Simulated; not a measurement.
Other settings, tried on Ni tetrapyrazinoporphyrazine (C24H8N16Ni).

```yaml
crystal:
  periodic: [false, false, false]
  atoms:
    - {symbol: C, position_ang: [0.696334, 6.350895, -0.005904]}
    - {symbol: C, position_ang: [-0.720707, 6.348535, -0.006564]}
    - {symbol: N, position_ang: [-1.450528, 5.232566, -0.006077]}
    - {symbol: C, position_ang: [-0.708784, 4.124587, -0.004701]}
    - {symbol: C, position_ang: [0.691812, 4.126926, -0.003729]}
    - {symbol: N, position_ang: [1.429872, 5.237363, -0.004374]}
    - {symbol: C, position_ang: [1.108442, 2.730732, -0.001736]}
    - {symbol: N, position_ang: [2.371477, 2.381756, 0.000547]}
    - {symbol: C, position_ang: [2.725080, 1.120066, 0.001533]}
    - {symbol: N, position_ang: [1.908056, 0.004138, -0.000657]}
    - {symbol: C, position_ang: [2.728761, -1.109056, -0.000819]}
    - {symbol: N, position_ang: [2.379489, -2.371945, -0.003435]}
    - {symbol: C, position_ang: [1.117740, -2.725300, -0.004441]}
    - {symbol: N, position_ang: [0.001780, -1.908348, -0.002393]}
    - {symbol: C, position_ang: [-1.111349, -2.729170, -0.001604]}
    - {symbol: N, position_ang: [-2.374312, -2.380116, 0.001669]}
    - {symbol: C, position_ang: [-2.727882, -1.118408, 0.003170]}
    - {symbol: N, position_ang: [-1.910999, -0.002404, 0.000402]}
    - {symbol: C, position_ang: [-2.731804, 1.110745, 0.001026]}
    - {symbol: N, position_ang: [-2.382550, 2.373660, -0.001474]}
    - {symbol: C, position_ang: [-1.120736, 2.726968, -0.003107]}
    - {symbol: N, position_ang: [-0.004763, 1.909995, -0.001835]}
    - {symbol: C, position_ang: [-4.128005, 0.694015, 0.005303]}
    - {symbol: N, position_ang: [-5.238548, 1.431920, 0.007806]}
    - {symbol: C, position_ang: [-6.351975, 0.698226, 0.012427]}
    - {symbol: C, position_ang: [-6.349412, -0.718819, 0.014452]}
    - {symbol: N, position_ang: [-5.233354, -1.448501, 0.011602]}
    - {symbol: C, position_ang: [-4.125492, -0.706591, 0.007034]}
    - {symbol: C, position_ang: [-0.694662, -4.125375, -0.003832]}
    - {symbol: N, position_ang: [-1.432595, -5.235902, -0.003381]}
    - {symbol: C, position_ang: [-0.698854, -6.349323, -0.005026]}
    - {symbol: C, position_ang: [0.718196, -6.346784, -0.007016]}
    - {symbol: N, position_ang: [1.447856, -5.230720, -0.007435]}
    - {symbol: C, position_ang: [0.705915, -4.122898, -0.005815]}
    - {symbol: C, position_ang: [4.124944, -0.692535, 0.002262]}
    - {symbol: N, position_ang: [5.235266, -1.430780, 0.003539]}
    - {symbol: C, position_ang: [6.348884, -0.697388, 0.006673]}
    - {symbol: C, position_ang: [6.346661, 0.719647, 0.008140]}
    - {symbol: N, position_ang: [5.230788, 1.449654, 0.006768]}
    - {symbol: C, position_ang: [4.122708, 0.708061, 0.003908]}
    - {symbol: H, position_ang: [1.237038, 7.305247, -0.006607]}
    - {symbol: H, position_ang: [-1.264606, 7.301076, -0.007475]}
    - {symbol: H, position_ang: [-7.306398, 1.238785, 0.014758]}
    - {symbol: H, position_ang: [-7.301868, -1.262852, 0.018588]}
    - {symbol: H, position_ang: [-1.239440, -7.303732, -0.004629]}
    - {symbol: H, position_ang: [1.262246, -7.299222, -0.008123]}
    - {symbol: H, position_ang: [7.303187, -1.238189, 0.008084]}
    - {symbol: H, position_ang: [7.299286, 1.263421, 0.010507]}
    - {symbol: Ni, position_ang: [-0.001495, 0.000873, -0.001309]}
basis:
  gaussian: {orbitals: def2-TZVP, fitting: {mean_field: def2-universal-jkfit}}
hamiltonian: {xc: {name: PBEsol}, dispersion: d3bjatm}
scf: {lower_state_search: off}
```

```sh
$ dft run in.yaml --threads 4 --pin off --events-out ev --progress --plain --max-ram 66560MiB --backend cuda --devices 0, --max-vram 37GiB
```

It prints (some lines left out):

```
Functional definition: PBEsol
3440 factors; integrals over basis functions are off by at most 4.1e-1 eV
mean field evaluation 1: about -89577.2436 eV, gradient 1.7e2 eV
mean field evaluation 2: about -89157.1984 eV, gradient 5.1e2 eV
mean field evaluation 4: about -89591.8450 eV, gradient 1.5e2 eV
mean field evaluation 8: about -89633.7191 eV, gradient 1.5e1 eV
mean field evaluation 16: about -89634.3300 eV, gradient 4.5e-1 eV
mean field evaluation 32: about -89634.3304 eV, gradient 4.0e-6 eV
mean field -89634.33043608 eV, -3294.0008871947 hartree, gradient 4.4e-6 eV, S^2 0.000000; 0 other end points of the search recorded, 0 dependent functions left out
reference -89634.33053728 eV, -3294.0008909138 hartree; 146, 146 occupied and 1187, 1187 virtual orbitals, 3440 factors
Total energy: -89635.44639722 eV, -3294.0418980102 hartree
Checks for a lower state left out: stability, starts, cluster_reference, orbital_swaps, neighbouring_geometries, increment
```

Run time 19 s (4 threads of AMD EPYC 7R13 on a shared host and a share (37 GiB) of an NVIDIA H100 80GB HBM3), peak host memory 1.6 GiB.

The restricted singlet is unstable towards broken spin symmetry in Hartree–Fock (as tested in another run); at RKS PBEsol-D3(BJ)-ATM/def2-TZVP this wasn't settled.
